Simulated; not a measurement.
Harmonic frequencies (cm⁻¹) at PBE0-D4/def2-TZVP from the program: 87, 209, 314, 407, 520, 598, 875, 925, 975, 1088, 1122, 1137, 1159, 1166, 1198, 1285, 1343, 1368, 1480, 1542, 3085, 3113, 3151, 3205.

Each molecule was computed in one conformer, which needn't be the lowest.

Task: Which molecule is it?
A. `CC(=O)C(F)F`
B. `FC1=C(F)C(F)C1`
C. `F[C@H]1[C@H](F)C1(F)F`
D. `FC(F)C1CO1`

Result: D.

Wall times of runs on species here: PBE0-D4/def2-TZVP vibrational analysis (4 runs), 1.9 to 5.8 min each. They ran on 2 to 4 threads of Arm Neoverse V1 or Arm Neoverse V2 (where recorded). Some shared hosts; development build.
